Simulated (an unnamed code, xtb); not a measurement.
One start relaxed at several levels (xtb for GFN2-xTB, else the unnamed code in def2-TZVP with def2 ECPs; the unnamed code runs unrestricted): CI3, start shape: T-shaped.

```xyz
4

C      0.0274    -0.3813     0.3500
I      0.6680     0.9768     1.7795
I     -0.6133    -1.7394    -1.0795
I     -0.0821     1.1439    -1.0500
```
Charge 0, spin multiplicity 2.

Saddle points are followed down their imaginary modes. Bonds are judged by distance (1.2 times the sum of covalent radii, 1.32 for bridging hydrogen, 1.5 where pieces are held stiffly; atoms across a flat four-ring of two O, N, S or halogen bridges, and doubly bridged s-block atoms, are not joined).

The multiplicity alone is fixed; the levels may sit in different spatial states.

```csv
level,first stationary point,lowering from it (kcal/mol),final structure,point group,C–I bonds (Å),lowest mode (cm⁻¹),"rough cost (core-s, shared machine)"
GFN2-xTB,minimum,0.0,"same bonds, pyramidal, angles summing to 349°",C3v,2.099,104,-
PBE-D3(BJ),"first-order saddle, 170i cm⁻¹",0.7,"same bonds, pyramidal, angles summing to 353°",C3v,2.089,103,300
```

Spin–orbit coupling is left out, which matters for heavy atoms.
GFN2-xTB: The run left the plane of its flat start without a push: numerical noise or an electronic solution of lower symmetry broke it.
GFN2-xTB: This xTB method has no spin polarisation; the multiplicity only sets the occupations.
PBE-D3(BJ): At the end point <S²> = 0.75.
